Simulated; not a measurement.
Reactions of `CC(F)=C=N`.

Gas-phase electronic energies from the program, PBE0-D4/def2-TZVP geometries. CCSD(T)/CBS is the MP2 limit (def2-TZVPP, def2-QZVPP) plus CCSD(T) − MP2 in def2-TZVPP, frozen cores. This one scheme is used for every species, atoms too. No spin–orbit coupling; open shells (•) take unrestricted orbitals. Spin–orbit coupling would lower the free atoms: a little for C, F. One conformer a species, not always the lowest.

Q: Order these by ΔE at CCSD(T)/CBS, lowest first. (An estimate is asked.)
A. `CC(F)=C=N` → `N=C=CCF`
B. `CC(F)=C=N` + `B1N[SiH2]1` → `CN1B[SiH2]1` + `N=C=CF`
C. `CC(F)=C=N` → `[CH2]` (triplet) + `N=C=CF`
D. `CC(F)=C=N` → 3 C• + F• + 4 H• + N•
E. `CC(F)=C=N` → `NC1=C(F)C1`
F. `CC(F)=C=N` + H₂ → `CC=C=N` + H–F
G. `CC(F)=C=N` → `C=NC(=C)F`
H. `CC(F)=C=N` → `NC1(F)C=C1`

A: F (-31.5 kcal/mol), G (-11.5 kcal/mol), A (-4.2 kcal/mol), B (+9.9 kcal/mol), H (+13.0 kcal/mol), E (+26.8 kcal/mol), C (+109.2 kcal/mol), D (+881.6 kcal/mol).

Largest T1 diagnostic: 0.014, for `N=C=CF`.

Wall-clock times of runs on species here: PBE0-D4/def2-TZVP vibrational analysis (12 runs), 0.15 s to 3.1 min each. They ran on 2 threads of various AMD EPYC, Arm Neoverse and Intel Xeon processors (where recorded). Some shared hosts; development build.
